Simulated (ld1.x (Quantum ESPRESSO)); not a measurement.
**Fr (Z = 87): TM semilocal pseudisation with PBEsol, scalar-relativistic reference atom.**

Input for ld1.x (Quantum ESPRESSO) 7.5:

```
&input
   title='Fr', zed=87., rel=1, dft='PBESOL', iswitch=3,
   config='[Rn] 6d0 7s0.75 7p0.25',
   nld=3, rlderiv=4.55, eminld=-2.0, emaxld=5.0, deld=0.02
 /
 &inputp
   pseudotype=1, tm=.true., lloc=0,
   nlcc=.false.,
   file_pseudopw='Fr.pp', file_wfcaegen='ae.wfc', file_wfcncgen='nc.wfc'
 /
3
7P  2  1   0.25   0.00  4.00  4.00  0.0
6D  3  2   0.00   0.00  4.20  4.20  0.0
7S  1  0   0.75   0.00  3.25  3.25  0.0
 &test
   configts(1)='6d0 7s0.75 7p0.25'
 /
```

Command:

```bash
ld1.x < Fr.in > Fr.out
```

Resulting log (shortened: banner, matrices, multipoles, cross overlaps and the repeated all-electron block are left out):

```
Program LD1 v.7.5
     --------------------------- All-electron run ----------------------------

     Fr
     scalar relativistic calculation

     atomic number is 87.00
     dft =PBESOL   lsd =0 sic =0 latt =0  beta=0.20 tr2=1.0E-14
     Exchange-correlation= PBESOL
                           (   1   4  10   8   0   0   0)
     mesh =1287 r(mesh) = 100.39294 a.u. xmin = -7.00 dx = 0.01250
     1 Ry =  13.60569312 eV, c = 137.03599908

     n l     nl                  e(Ry)          e(Ha)          e(eV)
     1 0     1S 1( 2.00)     -7451.8132     -3725.9066   -101387.0833
     2 0     2S 1( 2.00)     -1363.2553      -681.6276    -18548.0326
     2 1     2P 1( 6.00)     -1151.9719      -575.9860    -15673.3764
     3 0     3S 1( 2.00)      -336.2833      -168.1417     -4575.3680
     3 1     3P 1( 6.00)      -276.7695      -138.3848     -3765.6409
     4 0     4S 1( 2.00)       -81.3542       -40.6771     -1106.8804
     4 1     4P 1( 6.00)       -61.8833       -30.9416      -841.9649
     3 2     3D 1(10.00)      -220.7878      -110.3939     -3003.9708
     5 0     5S 1( 2.00)       -16.3304        -8.1652      -222.1865
     5 1     5P 1( 6.00)       -10.5765        -5.2882      -143.9002
     4 2     4D 1(10.00)       -40.8342       -20.4171      -555.5782
     6 0     6S 1( 2.00)        -2.1263        -1.0632       -28.9300
     5 2     5D 1(10.00)        -4.2637        -2.1319       -58.0109
     4 3     4F 1(14.00)       -17.9793        -8.9897      -244.6214
     6 1     6P 1( 6.00)        -0.9283        -0.4641       -12.6297
     6 2     6D 1( 0.00)        -0.0316        -0.0158        -0.4293
     7 0     7S 1( 0.75)        -0.1745        -0.0872        -2.3741
     7 1     7P 1( 0.25)        -0.0579        -0.0289        -0.7875

     final scf error:  4.7E-15 reached in  27 iterations

     Etot =  -48504.813260 Ry,  -24252.406630 Ha, -659941.604200 eV

     Ekin =   55887.783559 Ry,   27943.891780 Ha,  760392.032430 eV
     Encl = -121896.021422 Ry,  -60948.010711 Ha,-1658479.860387 eV
     Eh   =   18346.847777 Ry,    9173.423889 Ha,  249621.580630 eV
     Exc  =    -843.423174 Ry,    -421.711587 Ha,  -11475.356872 eV

     normalization and overlap integrals

     s(1S/1S) =  1.000000  <r> =   0.0148  <r2> =    0.0003  r(max) =   0.0090
     s(2S/2S) =  1.000000  <r> =   0.0622  <r2> =    0.0046  r(max) =   0.0528
     s(2P/2P) =  1.000000  <r> =   0.0572  <r2> =    0.0040  r(max) =   0.0443
     s(3S/3S) =  1.000000  <r> =   0.1605  <r2> =    0.0295  r(max) =   0.1491
     s(3P/3P) =  1.000000  <r> =   0.1635  <r2> =    0.0310  r(max) =   0.1491
     s(4S/4S) =  1.000000  <r> =   0.3502  <r2> =    0.1383  r(max) =   0.3317
     s(4P/4P) =  1.000000  <r> =   0.3752  <r2> =    0.1598  r(max) =   0.3531
     s(3D/3D) =  1.000000  <r> =   0.1484  <r2> =    0.0258  r(max) =   0.1220
     s(5S/5S) =  1.000000  <r> =   0.7495  <r2> =    0.6281  r(max) =   0.7023
     s(5P/5P) =  1.000000  <r> =   0.8475  <r2> =    0.8071  r(max) =   0.7859
     s(4D/4D) =  1.000000  <r> =   0.3915  <r2> =    0.1765  r(max) =   0.3576
     s(6S/6S) =  1.000000  <r> =   1.7604  <r2> =    3.4759  r(max) =   1.5826
     s(5D/5D) =  1.000000  <r> =   1.0345  <r2> =    1.2223  r(max) =   0.9018
     s(4F/4F) =  1.000000  <r> =   0.3972  <r2> =    0.1864  r(max) =   0.3156
     s(6P/6P) =  1.000000  <r> =   2.2531  <r2> =    5.7631  r(max) =   1.9330
     s(6D/6D) =  1.000000  <r> =   6.9127  <r2> =   61.1528  r(max) =   4.3021
     s(7S/7S) =  1.000000  <r> =   5.4833  <r2> =   34.3334  r(max) =   4.5226
     s(7P/7P) =  1.000000  <r> =   8.4525  <r2> =   81.8426  r(max) =   7.0048

     ------------------------ End of All-electron run ------------------------

     --------------------- Generating NC pseudopotential ---------------------

      Generating local pot.: lloc=0, matching radius rcloc =   3.2500

      Wfc   7P  rcut= 3.991  Using Troullier-Martins method

      Wfc   6D  rcut= 4.196  Using Troullier-Martins method

     ------------------- End of pseudopotential generation -------------------

     Computing logarithmic derivative in   4.55107
     Message from routine run_pseudo:
     Warning: convergence not achieved
     Computing logarithmic derivative in   4.55107
     Computing the partial wave expansion
       no projector for channel:   0
     R is outside the sphere for l=    1 j= 0.00
     R is outside the sphere for l=    2 j= 0.00

     ---------------------- Testing the pseudopotential ----------------------

     Fr
     scalar relativistic calculation

     atomic number is 87.00   valence charge is  1.00
     dft =PBESOL   lsd =0 sic =0 latt =0  beta=0.20 tr2=1.0E-14
     mesh =1287 r(mesh) = 100.39294 xmin = -7.00 dx = 0.01250

     n l     nl             e AE (Ry)        e PS (Ry)    De AE-PS (Ry)
     3 2     6D   1( 0.00)       -0.03156       -0.03171        0.00016
     1 0     7S   1( 0.75)       -0.17449       -0.17449        0.00000
     2 1     7P   1( 0.25)       -0.05788       -0.05806        0.00018

     eps = 3.2E-10  iter =201

     Etot =  -48504.813260 Ry,  -24252.406630 Ha, -659941.604200 eV
     Etotps =    -0.250054 Ry,      -0.125027 Ha,      -3.402153 eV

     Ekin =       0.103522 Ry,       0.051761 Ha,       1.408484 eV
     Encl =      -0.360844 Ry,      -0.180422 Ha,      -4.909529 eV
     Ehrt =       0.145851 Ry,       0.072926 Ha,       1.984405 eV
     Ecxc =      -0.138583 Ry,      -0.069291 Ha,      -1.885514 eV

     ---------------------- End of pseudopotential test ----------------------
```

Generation and configuration tests took about 3.4 s on one core of a shared server CPU.

Transferability test of the new file with ld1.x, input:

```
&input
   title='Fr', zed=87., rel=1, dft='PBESOL', iswitch=2,
   config='[Rn] 6d0 7s0.75 7p0.25'
 /
 &test
   file_pseudo='Fr.pp', nconf=6,
   configts(1)='6d0 7s0.75 7p0.25',
   configts(2)='6d0 7s1 7p0',
   configts(3)='6d0 7s0.5 7p0',
   configts(4)='6d0 7s0 7p1',
   configts(5)='6d0.5 7s0.5 7p0',
   configts(6)='6d1 7s0 7p0'
 /
```

```bash
ld1.x < Fr.test.in > Fr.test.out
```

Pseudopotential blocks of its output, shortened (energy terms left out; the distinct warnings before each block abridged to one line each):

```
     Warning: convergence not achieved
     ---------------------- Testing the pseudopotential ----------------------

     n l     nl             e AE (Ry)        e PS (Ry)    De AE-PS (Ry)
     3 2     6D   1( 0.00)       -0.03156       -0.03171        0.00016
     1 0     7S   1( 0.75)       -0.17449       -0.17449        0.00000
     2 1     7P   1( 0.25)       -0.05788       -0.05806        0.00018

     eps = 2.9E-10  iter =201

     Etot =  -48504.813260 Ry,  -24252.406630 Ha, -659941.604200 eV
     Etotps =    -0.250054 Ry,      -0.125027 Ha,      -3.402153 eV

     ---------------------- End of pseudopotential test ----------------------

          Warning: convergence not achieved
     ---------------------- Testing the pseudopotential ----------------------

     n l     nl             e AE (Ry)        e PS (Ry)    De AE-PS (Ry)
     3 2     6D   1( 0.00)       -0.01515       -0.01633        0.00117
     1 0     7S   1( 1.00)       -0.15946       -0.16052        0.00106
     2 1     7P   1( 0.00)       -0.04267       -0.04163       -0.00105

     eps = 4.1E-10  iter =201

     Etot =  -48504.842411 Ry,  -24252.421205 Ha, -659942.000817 eV
     Etotps =    -0.279451 Ry,      -0.139725 Ha,      -3.802120 eV
     dEtot_ae =      -0.029151 Ry
     dEtot_ps =      -0.029397 Ry,   Delta E=       0.000246 Ry

     ---------------------- End of pseudopotential test ----------------------

          Warning: convergence not achieved
     ---------------------- Testing the pseudopotential ----------------------

     n l     nl             e AE (Ry)        e PS (Ry)    De AE-PS (Ry)
     3 2     6D   1( 0.00)       -0.14272       -0.13891       -0.00382
     1 0     7S   1( 0.50)       -0.28960       -0.28667       -0.00293
     2 1     7P   1( 0.00)       -0.14168       -0.14162       -0.00006

     eps = 3.8E-11  iter =201

     Etot =  -48504.730647 Ry,  -24252.365323 Ha, -659940.480193 eV
     Etotps =    -0.167555 Ry,      -0.083777 Ha,      -2.279701 eV
     dEtot_ae =       0.082613 Ry
     dEtot_ps =       0.082499 Ry,   Delta E=       0.000114 Ry

     ---------------------- End of pseudopotential test ----------------------

          BEWARE! Errors in PS-KS equations
     ---------------------- Testing the pseudopotential ----------------------

     n l     nl             e AE (Ry)        e PS (Ry)    De AE-PS (Ry)
     3 2     6D   1( 0.00)       -0.07255       -0.02176       -0.05078  !
     1 0     7S   1( 0.00)       -0.21189       -0.06357       -0.14832  !
     2 1     7P   1( 1.00)       -0.09239       -0.00000       -0.09239  !

     eps = 6.6E-16  iter = 52

     Etot =  -48504.725356 Ry,  -24252.362678 Ha, -659940.408211 eV
     Etotps =    -0.326715 Ry,      -0.163357 Ha,      -4.445179 eV
     dEtot_ae =       0.087904 Ry
     dEtot_ps =      -0.076661 Ry,   Delta E=       0.164565 Ry

     ---------------------- End of pseudopotential test ----------------------

          Warning: convergence not achieved
     ---------------------- Testing the pseudopotential ----------------------

     n l     nl             e AE (Ry)        e PS (Ry)    De AE-PS (Ry)
     3 2     6D   1( 0.50)       -0.03092       -0.03293        0.00202
     1 0     7S   1( 0.50)       -0.17239       -0.16843       -0.00396
     2 1     7P   1( 0.00)       -0.05787       -0.01736       -0.04051  !

     eps = 1.4E-09  iter =201

     Etot =  -48504.771092 Ry,  -24252.385546 Ha, -659941.030480 eV
     Etotps =    -0.210005 Ry,      -0.105002 Ha,      -2.857263 eV
     dEtot_ae =       0.042168 Ry
     dEtot_ps =       0.040049 Ry,   Delta E=       0.002119 Ry

     ---------------------- End of pseudopotential test ----------------------

          ---------------------- Testing the pseudopotential ----------------------

     n l     nl             e AE (Ry)        e PS (Ry)    De AE-PS (Ry)
     3 2     6D   1( 1.00)       -0.04461       -0.04320       -0.00141
     1 0     7S   1( 0.00)       -0.18270       -0.17151       -0.01119  !
     2 1     7P   1( 0.00)       -0.07144       -0.02143       -0.05001  !

     eps = 9.2E-15  iter = 25

     Etot =  -48504.701253 Ry,  -24252.350627 Ha, -659940.080277 eV
     Etotps =    -0.143933 Ry,      -0.071966 Ha,      -1.958302 eV
     dEtot_ae =       0.112006 Ry
     dEtot_ps =       0.106121 Ry,   Delta E=       0.005885 Ry

     ---------------------- End of pseudopotential test ----------------------
```
